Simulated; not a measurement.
A nudged elastic band was laid between two geometries of FGeH3O3 + H2 (10 atoms, charge 0, multiplicity 1).

Computed with RKS B3LYP-D4/def2-SVP.

- movable images: 5
- climbing image: yes
- spring: 5.0 eV/Å²
- optimiser: quadratic models (default)
- start path: through a guess of the saddle point
- force threshold: 0.05 eV/Å
- iteration limit: 60
- end points: relaxed

Initial state:

```xyz
10
Properties=species:S:1:pos:R:3
Ge 0.302 -0.608 -0.130
F 0.807 1.008 -0.562
O 1.313 -1.171 1.183
O -1.378 -0.502 0.352
O 0.499 -1.662 -1.516
H -0.755 2.537 0.412
H -1.317 2.895 0.782
H 2.218 -1.368 0.905
H -1.579 0.327 0.811
H -0.111 -1.456 -2.237
```

Final state:

```xyz
10
Properties=species:S:1:pos:R:3
Ge -0.580 0.646 0.401
F 2.020 -0.987 -0.640
O 0.854 0.415 1.383
O -1.831 -0.578 0.677
O 0.028 0.403 -1.300
H 1.344 -0.486 -1.105
H -1.214 2.022 0.567
H 1.509 -0.130 0.898
H -1.476 -1.404 1.034
H -0.655 0.099 -1.915
```

(1) What changes between the two ends?

(2) Give the energies along the band, and the barrier.

(3) What is the geometry of the highest image?

## Answers

(1) Bonds broken: Ge1–F2, H6–H7. Bonds formed: Ge1–H7, F2–H6. FGeH3O3 + H2 becomes FH + GeH4O3.

(2) The forces met the threshold. The highest image is number 2 of 0 to 6, 1.82 eV above the first end and 1.85 eV above the last; the last end lies 0.04 eV below the first. Neighbouring images differ by up to 1.7 eV, so the band resolves the path poorly. A vibrational analysis at the climbing image gives one clearly imaginary mode, 1065i cm⁻¹: a first-order saddle point. The orbitals stay closed-shell, which can raise the energy where a bond breaks towards radicals; this wasn't checked here.

```
image  path coordinate (Å)  energy (eV)  Ge1–F2 (Å)  H6–H7 (Å)  Ge1–H7 (Å)
    0                 0.00         0.00        1.75       0.76        3.96
    1                 1.87         0.13        1.74       0.76        3.15
    2                 3.74         1.82        2.02       0.96        1.81
    3                 5.42         0.49        3.04       2.10        1.54
    4                 7.10         0.08        2.89       2.83        1.52
    5                 8.78        -0.01        3.21       3.47        1.53
    6                10.47        -0.04        3.24       3.95        1.52
```

(3) 
```xyz
10
Properties=species:S:1:pos:R:3:forces:R:3
Ge -0.033 -0.091 -0.067 0.00 -0.01 0.00
F 1.429 1.271 -0.346 0.00 0.00 0.00
O 0.937 -0.802 1.223 0.00 0.00 0.00
O -1.658 -0.671 0.368 0.01 0.00 0.00
O 0.094 -0.543 -1.759 0.00 0.00 0.01
H 0.321 1.770 -0.072 0.00 0.00 0.00
H -0.602 1.619 0.143 0.00 0.00 0.00
H 1.837 -0.445 1.199 0.00 0.00 -0.01
H -1.687 -0.969 1.288 0.00 0.00 0.00
H -0.638 -1.139 -1.977 0.00 0.00 0.00
```

Time of the run: 6.3 min on 2 threads of Arm Neoverse V1, with other jobs on the host, peak memory 0.28 GiB.
